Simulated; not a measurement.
`Cc1cc(C)on1`. The species carries charge 0 and has multiplicity 1.

Z-matrix (Å, degrees):
```
C
C 1 1.485
H 1 1.093 2 110.8
H 1 1.092 2 110.8 3 119.4
H 1 1.089 2 110.0 3 -120.3
C 2 1.420 1 128.7 3 -60.0
N 2 1.304 1 120.3 3 120.0
C 6 1.354 2 104.0 1 180.0
H 6 1.077 2 128.3 1 -0.0
O 7 1.378 2 106.1 1 180.0
C 8 1.478 6 133.7 2 -180.0
H 11 1.089 8 110.1 6 -0.2
H 11 1.093 8 110.8 6 -120.5
H 11 1.093 8 110.8 6 120.1
```

Q: What are the harmonic wavenumbers in cm⁻¹ at PBE0-D4/def2-TZVP (finite differences of forces, unscaled)? (An estimate is asked.)

A: The calculation gave: 109, 130, 182, 264, 346, 398, 599, 653, 678, 754, 813, 953, 986, 1027, 1042, 1060, 1062, 1064, 1163, 1314, 1397, 1407, 1456, 1467, 1473, 1474, 1502, 1566, 1676, 3060, 3060, 3122, 3123, 3159, 3161, 3283.

Q: Is this a minimum?

A: Yes, all 36 modes are real.

Q: Give the ideal-gas thermochemistry at 298.15 K and 1 bar (rigid rotor, harmonic oscillator; point group Cs, symmetry number 1).

A: Zero-point energy 299.0 kJ/mol; H(298) − E = 319.4 kJ/mol; entropy 340.3 J/(mol·K), of which translation 165.9, rotation 112.8, vibration 61.6; G(298) − E = 218.0 kJ/mol.

Q: And at 400, 500, 600, 800 and 1000 K?

A: 
```csv
T (K),H − E (kJ/mol),S (J/mol/K),G − E (kJ/mol)
400,332.2,376.8,181.4
500,347.6,411.0,142.0
600,365.4,443.5,99.3
800,406.8,502.8,4.5
1000,454.0,555.3,-101.4
```

Wall times of runs on this molecule (14 atoms): PBE0-D4/def2-TZVP relaxation, 32 s; PBE0-D4/def2-TZVP vibrational analysis, 2.6 min. They ran on one NVIDIA H100 GPU, with 2 threads of AMD EPYC 7R13. The hosts and some GPUs were shared, so the times are rough. The program was a development build.
